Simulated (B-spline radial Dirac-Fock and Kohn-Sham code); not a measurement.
Core-hole lifetimes of Cm⁺

System: the Cm⁺ ion, configuration 1s2 2s2 2p6 3s2 3p6 3d10 4s2 4p6 4d10 4f14 5s2 5p6 5d10 5f7 6s2 6p6 7s1 7p1 (not the ground configuration).

The computed values come from a B-spline atomic structure program: independent-particle rates on relativistic LDA orbitals of the hole state (multipoles up to L = 3, Coulomb Auger matrix elements, transition energies from Dirac-Fock).

Partial widths are in eV. Coster-Kronig decay leaves a hole in the same principal shell; its rates are the weakest part of the model, often 1.5 to 2.5 times too large and more for N holes. Holes without an open Auger channel, or with an unreliable SCF state, are not listed.

```
      hole  radiative  Auger  Coster-Kronig  total  fluorescence yield  lifetime (fs)
    K (1s)        108   2.22              0    110                   ?              ?
   L1 (2s)       3.06   2.30           11.5   16.9               0.181         0.0390
L2 (2p1/2)       5.24   3.14           2.53   10.9               0.481         0.0603
L3 (2p3/2)       4.37   4.81              0   9.18               0.476         0.0717
   M1 (3s)      0.151   1.75           18.1   20.0             0.00753         0.0329
M2 (3p1/2)      0.161   1.85           13.4   15.4              0.0105         0.0426
M3 (3p3/2)      0.181   2.67           8.61   11.5              0.0158         0.0574
M4 (3d3/2)      0.241   3.67          0.355   4.27              0.0565          0.154
M5 (3d5/2)      0.222   3.95              0   4.17              0.0532          0.158
   N1 (4s)    0.00949  0.516           14.7   15.3            0.000622         0.0432
N2 (4p1/2)     0.0116  0.556           11.9   12.5            0.000924         0.0526
N3 (4p3/2)    0.00805  0.634           8.60   9.24            0.000871         0.0712
N4 (4d3/2)    0.00543  0.758           5.93   6.70            0.000812         0.0983
N5 (4d5/2)    0.00417  0.867           5.53   6.40            0.000652          0.103
N6 (4f5/2)   0.000182  0.483              0  0.483            0.000377           1.36
N7 (4f7/2)   0.000163  0.556              0  0.556            0.000293           1.18
```

Problem. What are the fluorescence yield and the lifetime of the K (1s) hole?

Solution. The yield is the radiative width over the total, 0.980, and the lifetime is ħ/Γ = 0.00599 fs.
